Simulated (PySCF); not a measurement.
The aim was a calculation of cyclopentanone (C$_{5}$H$_{8}$O), singlet, geometry from GFN2-xTB with MP2/STO-3G run with PySCF.

PySCF was given this input:
```python
from pyscf import gto, scf, mp

mol = gto.M(
    atom='''
O     0.87537310    1.89876563   -0.35725549
C     0.37959572    0.82337841   -0.15491983
C     1.12822729   -0.48061669    0.02883662
C     0.06033799   -1.56791212   -0.04754620
C    -1.19163010   -0.88596563    0.50924683
C    -1.10303578    0.53525941   -0.03911772
H     1.92578836   -0.58504964   -0.70535867
H     1.59131385   -0.45285207    1.01834905
H     0.33028268   -2.46089812    0.51376258
H    -0.10497291   -1.85408406   -1.08762352
H    -1.14947978   -0.86694046    1.59958820
H    -2.10743946   -1.39392016    0.21152703
H    -1.52542668    0.59576747   -1.04523879
H    -1.60402156    1.28299175    0.57403985
''',
    basis='sto-3g',
    verbose=3,
)

mf = scf.RHF(mol)
mf.max_cycle = 4
mf.kernel()

pt = mp.MP2(mf)
pt.kernel()
print('E(MP2) = %.10f' % pt.e_tot)
```

Output, abridged:

```
SCF not converged.
SCF energy = -265.543849372744
E(RMP2) = -265.858973760547  E_corr = -0.315124387802341
E(SCS-RMP2) = -265.879941548035  E_corr = -0.336092175290854
E(MP2) = -265.8589737605
```

Question: What went wrong, and how is it mended?

Answer: max_cycle is too small for the SCF. The run doesn't converge: `SCF not converged.`. Mend: leave the default of 50.
```diff
 mf = scf.RHF(mol)
-mf.max_cycle = 4
 mf.kernel()
```
The mended run converges to -265.85872 Eh.
